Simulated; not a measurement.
Values are calculated unless marked as measured or tabulated.
Sg+, configuration [Rn] 5f14 6d3 7s1 7p1 (not the ground configuration).

Level of theory: non-relativistic Kohn-Sham, SCAN, spin-polarised, spherical densities, point nucleus; open shells are filled with parallel spins first (spin-orbit coupling, left out, can overturn this in heavy ions); meta-GGA in the generalised Kohn-Sham scheme; relativity is left out, which matters for an element this heavy (a radial shooting solver on a logarithmic mesh with Libxc functionals).

Energy parts (eV):
| part | energy |
|---|---|
| total | -977735.24 |
| kinetic | 977566.77 |
| electron-nucleus | -2318309.08 |
| Hartree | 378008.48 |
| exchange-correlation | -15001.40 |

Orbitals (lengths in bohr, moments of r in powers of bohr; r(max) is where P^2 peaks):
orbital,occ.,eigenvalue (eV),r(max)
1s up,1,-134939.6,0.009469
1s down,1,-134939.6,0.009469
2s up,1,-24121.22,0.05098
2s down,1,-24121.17,0.05098
2p up,3,-23444.28,0.03943
2p down,3,-23444.21,0.03943
3s up,1,-6390.916,0.1365
3s down,1,-6390.902,0.1365
3p up,3,-6046.558,0.1276
3p down,3,-6046.544,0.1276
3d up,5,-5403.989,0.09905
3d down,5,-5403.956,0.09905
4s up,1,-1754.255,0.2921
4s down,1,-1754.205,0.2921
4p up,3,-1586.327,0.2879
4p down,3,-1586.260,0.2879
4d up,5,-1272.541,0.2743
4d down,5,-1272.445,0.2743
4f up,7,-834.8343,0.2268
4f down,7,-834.7376,0.2268
5s up,1,-412.2631,0.5804
5s down,1,-412.1159,0.5805
5p up,3,-340.9152,0.5915
5p down,3,-340.7621,0.5917
5d up,5,-213.0613,0.6165
5d down,5,-212.8560,0.6166
5f up,7,-56.0384,0.6792
5f down,7,-55.5329,0.6788
6s up,1,-68.4179,1.215
6s down,1,-67.1256,1.213
6p up,3,-47.4702,1.315
6p down,3,-45.8359,1.310
6d up,3,-16.9440,1.660
7s up,1,-12.5758,2.916
7p up,1,-8.1346,3.531

The highest occupied level is 7p up at -8.135 eV. Summed over all electrons, <r^2> = 84.58 bohr^2, which gives a Langevin (diamagnetic) susceptibility term of -67 x 10^-6 cm^3/mol.

Empty levels of this run are not shown, since the potential may be unsettled where no density lies.

Time and hardware: the run behind this took 0.43 s of wall time on one thread (processor not recorded).
